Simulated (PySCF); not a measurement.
Molecule: `Br[SiH2]OC1CC1`, C3H7BrOSi.

Cartesian coordinates in Å; atom numbers follow the order of the lines, from 1:
```xyz
13

Br    2.9444   -0.6303    2.5021
Si    1.9510    0.3275    0.7763
O     0.3210    0.0911    0.9831
C    -0.6170    0.4533    0.0195
C    -1.8476   -0.3777   -0.0693
C    -0.8213   -0.4345   -1.1709
H     2.4370   -0.3236   -0.4715
H     2.2900    1.7775    0.7863
H    -0.7184    1.5374   -0.1214
H    -2.8023    0.1197   -0.2571
H    -1.8951   -1.2297    0.6133
H    -0.2004   -1.3327   -1.2256
H    -1.0502    0.0230   -2.1370
```

Geometry PBE0-D3(BJ)/def2-SVP throughout; GIAO in PySCF 2.14, gas phase, one conformer, non-relativistic; equivalent atoms averaged; functional PBE0.

For orientation, pcSseg-1 gives these shifts δ (against HBr, TMS, H2O at the same level): Br1 -45.1, Si2 -2.5, O3 59.7, C4 48.4, C5/C6 8.4, H7/H8 5.51, H9 3.31, H11/H12 0.72, H10/H13 0.52 ppm.

A run gave: Br1 -296.4, Si2 -11.3, O3 -71.5, C4 46.7, C5/C6 14.9, H7/H8 2.76, H9 1.34, H11/H12 0.70, H10/H13 0.53 ppm (shifts δ (against HBr, TMS, H2O at the same level)).

Which basis set was used in that run?
A. pcSseg-2
B. aug-cc-pVDZ
C. STO-3G
D. 6-31G*

## Answers

C. Br1 tells them apart best: STO-3G gives -296.4, 6-31G* gives -111.6, pcSseg-2 gives -16.4, aug-cc-pVDZ gives -28.0 ppm.

Wall-clock times with 13 atoms in the input: PBE0/STO-3G NMR shielding, 5 s; PBE0/6-31G* NMR shielding, 13 s; PBE0/pcSseg-1 NMR shielding, 14 s; PBE0/aug-cc-pVDZ NMR shielding, 30 s; PBE0/pcSseg-2 NMR shielding, 44 s. They ran on one thread of Arm Neoverse V1 or Arm Neoverse V2 (where recorded). This isn't a like-for-like benchmark. Some hosts were shared with other jobs.
